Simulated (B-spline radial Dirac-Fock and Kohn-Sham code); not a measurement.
**Kohn-Sham estimates against Dirac-Fock for the levels of Mt**

System: atomic meitnerium in the configuration [Rn] 5f14 6d7 7s1 7p1 (an excited configuration).

The density-functional columns are spherical, spin-unpolarised Dirac-Kohn-Sham results without Breit or QED terms: −ε is minus the orbital energy of the initial state and ΔSCF the difference of two total energies. The reference in the last column comes from Dirac-Fock ΔSCF + Breit + QED. All numbers are from a radial B-spline solver, in eV; a selection of levels is shown. The Kohn-Sham columns are given as differences from the reference. For the 1s level of heavy atoms much of the gap between ΔSCF and the reference is the Breit and QED part, -1365.3 eV here; for other levels the error of the functional can be larger.

| level | LDA −ε − DF | LDA ΔSCF − DF | Dirac-Fock |
| --- | --- | --- | --- |
| K (1s) | +343.6 | +1394.7 | 177314.7 |
| L1 (2s) | -169.2 | +37.0 | 35784.3 |
| L2 (2p1/2) | -46.9 | +235.1 | 34718.3 |
| L3 (2p3/2) | -157.5 | +28.7 | 25543.1 |
| M1 (3s) | -136.2 | -76.1 | 9599.0 |
| M2 (3p1/2) | -99.4 | -32.4 | 9100.7 |
| M3 (3p3/2) | -110.6 | -59.0 | 6881.5 |
| M4 (3d3/2) | -83.5 | -19.8 | 6124.4 |
| M5 (3d5/2) | -89.2 | -30.0 | 5735.5 |
| N1 (4s) | -84.0 | -59.4 | 2738.5 |
| N2 (4p1/2) | -69.3 | -44.3 | 2499.8 |
| N3 (4p3/2) | -68.2 | -47.3 | 1870.2 |
| N4 (4d3/2) | -51.4 | -29.8 | 1501.9 |
| N5 (4d5/2) | -51.1 | -30.4 | 1397.1 |
| N6 (4f5/2) | -28.5 | -5.8 | 911.8 |
| N7 (4f7/2) | -29.2 | -7.0 | 882.1 |
| O1 (5s) | -35.9 | -24.2 | 702.1 |
| O2 (5p1/2) | -29.1 | -17.6 | 596.7 |
| O3 (5p3/2) | -32.6 | -22.5 | 423.7 |
| O5 (5d5/2) | -21.9 | -12.7 | 243.5 |
| O6 (5f5/2) | -6.6 | +1.5 | 60.83 |
| O7 (5f7/2) | -6.7 | +1.3 | 56.00 |
| P2 (6p1/2) | -8.2 | -1.9 | 87.93 |
| P3 (6p3/2) | -7.4 | -1.9 | 53.56 |
| P4,5 (6d) | -2.6 | +1.8 | 10.75 |
| Q1 (7s) | -2.1 | +1.5 | 12.03 |
| Q2,3 (7p) | -1.5 | +0.9 | 4.10 |

Values without a named source are computed, but for edge energies of neutral atoms, which are taken from tables.
